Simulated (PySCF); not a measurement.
The PySCF input:
```python
from pyscf import gto, scf, dft, solvent

mol = gto.Mole()
mol.atom = '''
    Si    0.962748    0.152010   -0.431771
    F     1.727673   -0.231861    0.928753
    F     0.875463    1.746891   -0.252611
    Si   -1.137980   -0.780882   -0.479695
    C    -2.158595   -0.279997    1.044471
    H     1.974882   -0.023909   -1.456418
    H    -1.853073   -0.355625   -1.693323
    H    -1.040498   -2.248248   -0.527309
    H    -2.273613    0.799806    1.101976
    H    -3.153558   -0.716701    1.020086
    H    -1.677540   -0.606410    1.963402
'''
mol.basis = '6-31g'
mol.charge = 0
mol.spin = 0
mol.verbose = 3
mol.build()

mf = dft.RKS(mol)
mf.xc = 'm062x'
mf = mf.PCM()
mf.with_solvent.method = 'C-PCM'
mf.with_solvent.eps = 32.613
mf.kernel()
```

What does this run give for the dipole moment, HOMO energy, nuclear repulsion energy, Mulliken (on the basis functions themselves) charges in atom order, HOMO-LUMO gap?


```yaml
dipole_moment: 3.86 D
HOMO energy: -9.76 eV
nuclear_repulsion_energy: 304.2716 Eh
Mulliken (on the basis functions themselves) charges in atom order: Si1 1.14, F2 -0.51, F3 -0.51, Si4 0.33, C5 -0.77, H6 -0.13, H7 -0.08, H8 -0.08, H9 0.20, H10 0.21, H11 0.20
HOMO-LUMO gap: 10.53 eV
```

Roughly what does it cost on one core?

around 16 core-seconds (rough).
